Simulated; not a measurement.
Results of a calculation; reference values are marked as such.
Question: The seaborgium ion Sg4+, 102 electrons, occupied as [Rn] 5f14 6d1 7d1 (not the ground configuration). Level of theory: Dirac Kohn-Sham, PBEsol, spin-unpolarised, spherical densities, finite nucleus; open shells are shared between the two j in proportion to 2j + 1; Fermi nuclear charge, rms radius 5.97 fm (estimated from 0.836 A^(1/3) + 0.57 fm) (a radial shooting solver on a logarithmic mesh with Libxc functionals). Some entries of the table are withheld. Estimate them.

orbital,occ.,eigenvalue (eV),<1/r> (bohr^-1)
1s1/2,2,-165113.3,(1)
2s1/2,2,-32709.34,42.70
2p1/2,2,-31781.43,42.98
2p3/2,4,-23814.83,26.91
3s1/2,2,-8652.774,15.18
3p1/2,2,-8208.299,(2)
3p3/2,4,-6306.700,(3)
3d3/2,4,-5608.816,(4)
3d5/2,6,-5262.018,(5)
4s1/2,2,-2419.649,6.494
4p1/2,2,-2206.942,6.403
4p3/2,4,-1677.376,4.942
4d3/2,4,-1343.937,4.773
4d5/2,6,-1253.655,4.521
4f5/2,6,-814.5020,4.297
4f7/2,8,-788.5925,4.203
5s1/2,2,-621.9011,2.980
5p1/2,2,-530.1974,2.873
5p3/2,4,-385.5261,2.305
5d3/2,4,-251.6421,2.092
5d5/2,6,-230.6241,1.987
6s1/2,2,-136.6740,1.274
6p1/2,2,-106.6478,1.160
6p3/2,4,-80.4300,0.9301
5f5/2,6,(6),1.549
5f7/2,8,(7),1.507
6d3/2,0.4,-46.1302,0.7139
6d5/2,0.6,-43.7913,0.6792
7s1/2,0,-42.6238,0.5425
7p1/2,0,-34.6881,0.4763
7p3/2,0,-29.7863,0.4039
7d3/2,0.4,-20.8336,0.3185
7d5/2,0.6,-20.2995,0.3113
6f5/2,0,-19.8068,0.3603
6f7/2,0,-19.6471,0.3560

Answer: 
(1) 1s1/2 <1/r> (bohr^-1): 162.5
(2) 3p1/2 <1/r> (bohr^-1): 15.16
(3) 3p3/2 <1/r> (bohr^-1): 10.88
(4) 3d3/2 <1/r> (bohr^-1): 10.78
(5) 3d5/2 <1/r> (bohr^-1): 10.07
(6) 5f5/2 eigenvalue (eV): -78.2076
(7) 5f7/2 eigenvalue (eV): -74.4687

The run behind this took 0.24 s of wall time on one thread (processor not recorded).
